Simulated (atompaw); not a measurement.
## titanium: PAW (atompaw) pseudisation with PBEsol, scalar-relativistic reference atom.

```json
{
  "Element": "Ti",
  "Generator": "atompaw 4.2.0.5",
  "Type": "PAW",
  "Functional": "PBEsol",
  "Relativity": "scalar-relativistic",
  "Frozen core": "[Ne]",
  "Valence charge": "12",
  "Reference configuration": "3s2 3p6 3d2 4s2 4p0",
  "Partial waves": "3s (bound): rc 1.70 bohr; 4s (bound): rc 2.35 bohr; 3p (bound): rc 1.75 bohr; 4p (bound, empty): rc 2.35 bohr; 3d (bound): rc 2.35 bohr; 3d channel at 0.55 Ry: rc 2.35 bohr",
  "Local potential": "ultrasoft scheme with l = 3 at 0 Ry, radius 2.15 bohr",
  "Core correction": "smooth core density matched at 1.85 bohr",
  "Augmentation charge": "sinc compensation charge, radius 2.05 bohr; PAW radius 2.35 bohr; waves and projectors: custom polynom2 7 10 vanderbiltortho"
}
```

Problem. Estimate the cutoffs (Ry, on a coarse ladder) from which the occupation-weighted sum of valence levels, in a spherical-Bessel basis at the reference potential, stays within 10 and 1 mRy of its value at 400 Ry.

Solution. 25 Ry and 45 Ry.

Problem. Does the potential have ghost states?

Solution. No extra level below or beside the all-electron valence levels (s, p, d, f tested).

Problem. Is the overlap operator S = 1 + Σ q|β⟩⟨β| positive definite (Bessel basis up to 400 Ry)?

Solution. Yes: its lowest eigenvalue is 0.47 (s channel).

Run time: the atompaw run behind this needed 20 s on one thread (processor not recorded). Command: `atompaw < Ti.input > Ti.log`.
